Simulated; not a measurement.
Correlation energies from several functionals, in hartree. Species: Xe44+ [Ne]; Sc3+ [Ar]; Sr [Kr] 5s2; Cn [Rn] 5f14 6d10 7s2; Mc [Rn] 5f14 6d10 7s2 7p3. Method: non-relativistic Kohn-Sham, exchange-only PBE, spin-polarised, spherical densities, point nucleus; computed with a radial shooting solver on a logarithmic mesh with Libxc functionals. Every spin shell is full or empty, so the densities are truly spherical. Functionals are evaluated on that one density, not self-consistently.

PW92: Xe44+ -1.3272; Sc3+ -1.5501; Sr -3.4390; Cn -12.201; Mc -12.514
VWN5: Xe44+ -1.3312; Sc3+ -1.5574; Sr -3.4542; Cn -12.248; Mc -12.562
PZ: Xe44+ -1.3326; Sc3+ -1.5472; Sr -3.4374; Cn -12.219; Mc -12.532
Wigner: Xe44+ -0.55819; Sc3+ -0.95246; Sr -1.9961; Cn -6.0855; Mc -6.1763
PBE: Xe44+ -0.44527; Sc3+ -0.75287; Sr -1.8461; Cn -7.4168; Mc -7.6146
LYP: Xe44+ -0.49345; Sc3+ -0.80267; Sr -1.8339; Cn -6.2556; Mc -6.3883
AM05: Xe44+ -1.2033; Sc3+ -1.4120; Sr -3.1785; Cn -11.578; Mc -11.882
OP (B88): Xe44+ -0.51537; Sc3+ -0.78372; Sr -1.7647; Cn -6.1719; Mc -6.3034
revTPSS: Xe44+ -0.45479; Sc3+ -0.77261; Sr -1.8804; Cn -7.4641; Mc -7.6595
r2SCAN: Xe44+ -0.44157; Sc3+ -0.74471; Sr -1.8701; Cn -7.4727; Mc -7.6682
Tao-Mo: Xe44+ -0.41050; Sc3+ -0.69891; Sr -1.7661; Cn -7.2883; Mc -7.4813

Timing: 5 timed runs behind this needed 0.2 to 0.86 s of wall time each (median 0.45 s), on one thread (processor not recorded).
